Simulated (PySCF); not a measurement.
Several orderings of computed values.

Species are written as SMILES; each is one conformer at its optimised geometry, gas phase, non-relativistic unless stated. Electronic properties by PySCF.

Dipoles, sizes and rotational constants follow the conformer. The torsions of the flexible species, by atom-mapped SMILES:
- `[O:1]=[CH:2][O:3][C+:4]1[CH:5][CH:6]=[CH:7][C:8](=[O:9])[O:10]1`: O1–C2–O3–C4 -1°, C2–O3–C4–C5 -170°
- `[CH2:1][CH2:2][S:3][CH2:4][C:5]#[C:6][CH3:7]`: C1–C2–S3–C4 -79°, C2–S3–C4–C5 -62°
- `[CH2:1][C:2](=[CH2:3])[CH2:4][C@H:5]1[CH2:6][S:7]1`: C1–C2–C4–C5 96°, C2–C4–C5–C6 -36°
- `[CH:1]#[C:2][C:3](=[CH2:4])[CH2:5][C:6]([F:7])[CH:8]=[CH2:9]`: C2–C3–C5–C6 -77°, C3–C5–C6–F7 -86°, C5–C6–C8–C9 -177°
- `[CH2:1]=[C:2]([CH3:3])[CH:4][C@H:5]1[CH2:6][S:7]1`: C1–C2–C4–C5 180°, C2–C4–C5–C6 173°
- `[CH3:1][CH:2][C@@H:3]([F:4])[Cl:5]`: C1–C2–C3–F4 166°

(1) Rank by isotropic g value, lowest first (unrestricted B3LYP/pcH-1, mean-field spin–orbit at GFN2-xTB geometries).
A. `[C+]1(OC=O)OC(=O)C=C[CH]1` [radical]
B. `[CH2]C(=C)C[C@H]1CS1` [radical]
C. `[CH2]CSCC#CC` [radical]
D. `C#CC(=C)C[C](F)C=C` [radical]

(2) Rank by smallest rotational constant, lowest first (GFN2-xTB).
A. `[CH2]c1cnn(C)c1` [radical]
B. `C=C(C)[CH][C@H]1CS1` [radical]
C. `C#CC(=C)C[C](F)C=C` [radical]
D. `O=CO[C+]1[CH]C=CC(=O)O1` [radical]
E. `[CH2]C(=C)C[C@H]1CS1` [radical]
F. `C[CH][C@@H](F)Cl` [radical]
G. `[CH2]CSCC#CC` [radical]

Answers

(1) B (2.00205), C (2.00265), D (2.00313), A (2.00405).

(2) D (0.781 GHz), C (0.889 GHz), G (0.972 GHz), B (1.056 GHz), E (1.542 GHz), A (1.689 GHz), F (1.996 GHz).

Cost: 7 timed runs behind this (inputs of 10 to 17 atoms) needed 29 s to 1.9 min of wall time each (median 65 s), on one thread of various AMD EPYC and Arm Neoverse processors. The hosts were shared, so the times are rough.
